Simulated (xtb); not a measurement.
xtb input (GFN1-xTB):

```bash
xtb mol.xyz --gfn 1 --sp --chrg 0 --uhf 2
```
mol.xyz:
```
3

Zr     0.03092102     0.00708016     0.03178002
H     -0.35990742    -1.72709983    -0.53389875
H     -0.87693353     1.44389343    -0.73730210
```

Output:

```
           -------------------------------------------------
          |                Calculation Setup                |
           -------------------------------------------------

           -------------------------------------------------
          |                 G F N 1 - x T B                 |
           -------------------------------------------------

        Reference                      10.1021/acs.jctc.7b00118
      * Hamiltonian:
        H0-scaling (s, p, d)           1.850000    2.250000    2.000000
        zeta-weighting                 0.000000
      * Dispersion:
        s8                             2.400000
        a1                             0.630000
        a2                             5.000000
        s9                             0.000000
      * Repulsion:
        kExp                           1.500000
        rExp                           1.000000
      * Coulomb:
        alpha                          2.000000
        third order                    atomic
        anisotropic                    false
      * Halogen bond correction:
        rad-scale                      1.300000
        damping                        0.440000

          ...................................................
          :                      SETUP                      :
          :.................................................:
          :  # basis functions                  14          :
          :  # atomic orbitals                  13          :
          :  # shells                            7          :
          :  # electrons                         6          :
          :  # halogen bonds                     0          :
          :  max. iterations                   250          :
          :  Hamiltonian                  GFN1-xTB          :
          :  restarted?                      false          :
          :  GBSA solvation                  false          :
          :  PC potential                    false          :
          :  electronic temp.          300.0000000     K    :
          :  accuracy                    1.0000000          :
          :  -> integral cutoff          0.2500000E+02      :
          :  -> integral neglect         0.1000000E-07      :
          :  -> SCF convergence          0.1000000E-05 Eh   :
          :  -> wf. convergence          0.2000000E-04 e    :
          :  Broyden damping             0.4000000          :
          :  net charge                          0          :
          :  unpaired electrons                  2          :
          ...................................................

 iter      E             dE          RMSdq      gap      omega  full diag
   1     -2.3351269 -0.233513E+01  0.942E+00    0.00       0.0  T
   2     -2.3391622 -0.403530E-02  0.560E+00    0.00       1.0  T
   3     -2.3396772 -0.514955E-03  0.514E-01    0.00       1.0  T
   4     -2.3399322 -0.255062E-03  0.892E-02    0.00       1.0  T
   5     -2.3399406 -0.833804E-05  0.556E-03    0.00      10.4  T
   6     -2.3399406 -0.111006E-07  0.403E-04    0.00     143.4  T
   7     -2.3399406 -0.192541E-09  0.776E-07    0.00   74355.5  T
   8     -2.3399406 -0.310862E-14  0.135E-07    0.00  100000.0  T

   *** convergence criteria satisfied after 8 iterations ***

         #    Occupation            Energy/Eh            Energy/eV
      -------------------------------------------------------------
         1        2.0000           -0.4449991             -12.1090
         2        2.0000           -0.4325193             -11.7694
         3        0.6351           -0.2810533              -7.6478
         4        0.6351           -0.2810533              -7.6478 (HOMO)
         5        0.6351           -0.2810533              -7.6478 (LUMO)
         6        0.0828           -0.2782419              -7.5713
         7        0.0120           -0.2763383              -7.5195
         8                         -0.1743818              -4.7452
         9                         -0.1714552              -4.6655
       ...                                ...                  ...
        13                          0.5738406              15.6150
      -------------------------------------------------------------
                  HL-Gap            0.0000000 Eh            0.0000 eV
             Fermi-level           -0.3186566 Eh           -8.6711 eV

 transition dipole moment (au) for excitation:           3           4
     X       Y       Z
   0.0000   0.0000  -0.0000  total (au/Debye):    0.000   0.000
 dE (eV)             :    0.000
 oscillator strength :  0.24753E-45

 SCC (total)                   0 d,  0 h,  0 min,  0.003 sec
 SCC setup                      ...        0 min,  0.000 sec (  3.653%)
 Dispersion                     ...        0 min,  0.000 sec (  1.839%)
 classical contributions        ...        0 min,  0.000 sec (  0.781%)
 integral evaluation            ...        0 min,  0.000 sec ( 16.851%)
 iterations                     ...        0 min,  0.001 sec ( 39.382%)
 molecular gradient             ...        0 min,  0.000 sec ( 11.905%)
 printout                       ...        0 min,  0.001 sec ( 25.157%)

         :::::::::::::::::::::::::::::::::::::::::::::::::::::
         ::                     SUMMARY                     ::
         :::::::::::::::::::::::::::::::::::::::::::::::::::::
         :: total energy              -2.335372444072 Eh    ::
         :: gradient norm              0.014615266690 Eh/a0 ::
         :: HOMO-LUMO gap              0.000000000000 eV    ::
         ::.................................................::
         :: SCC energy                -2.339940589224 Eh    ::
         :: -> electrostatic           0.027676731094 Eh    ::
         :: repulsion energy           0.004891692908 Eh    ::
         :: dispersion energy         -0.000323547757 Eh    ::
         :: halogen bond corr.         0.000000000000 Eh    ::
         :: add. restraining           0.000000000000 Eh    ::
         :: total charge               0.000000000000 e     ::
         :::::::::::::::::::::::::::::::::::::::::::::::::::::

           -------------------------------------------------
          |                Property Printout                |
           -------------------------------------------------

    * Orbital Energies and Occupations

         #    Occupation            Energy/Eh            Energy/eV
      -------------------------------------------------------------
         1        2.0000           -0.4449991             -12.1090
         2        2.0000           -0.4325193             -11.7694
         3        0.6351           -0.2810533              -7.6478
         4        0.6351           -0.2810533              -7.6478 (HOMO)
         5        0.6351           -0.2810533              -7.6478 (LUMO)
         6        0.0828           -0.2782419              -7.5713
         7        0.0120           -0.2763383              -7.5195
         8                         -0.1743818              -4.7452
         9                         -0.1714552              -4.6655
        10                         -0.0178573              -0.4859
        11                         -0.0132222              -0.3598
        12                          0.5094542              13.8630
        13                          0.5738406              15.6150
      -------------------------------------------------------------
                  HL-Gap            0.0000000 Eh            0.0000 eV
             Fermi-level           -0.3186566 Eh           -8.6711 eV

  Mulliken/CM5 charges         n(s)   n(p)   n(d)
     1Zr    0.62044  0.60629   0.489  0.856  2.035
     2H    -0.31022 -0.30314   1.310  0.000  0.000
     3H    -0.31022 -0.30314   1.310  0.000  0.000

Wiberg/Mayer (AO) data.
Note: The following floating-point exceptions are signalling: IEEE_DENORMAL
normal termination of xtb
largest (>0.10) Wiberg bond orders for each atom

 ---------------------------------------------------------------------------
     #   Z sym  total        # sym  WBO       # sym  WBO       # sym  WBO
 ---------------------------------------------------------------------------
     1  40 Zr   1.809 --     2 H    0.904     3 H    0.904
     2   1 H    0.905 --     1 Zr   0.904
     3   1 H    0.905 --     1 Zr   0.904
 ---------------------------------------------------------------------------

Topologies differ in total number of bonds
Writing topology from bond orders to xtbtopo.mol

 dipole moment from electron density (au)
     X       Y       Z
   1.9103   0.4374   1.9634  total (Debye):    7.051

           -------------------------------------------------
          | TOTAL ENERGY               -2.335372444072 Eh   |
          | GRADIENT NORM               0.014615266690 Eh/α |
          | HOMO-LUMO GAP               0.000000000000 eV   |
           -------------------------------------------------

------------------------------------------------------------------------
------------------------------------------------------------------------
 total:
 SCF:
```
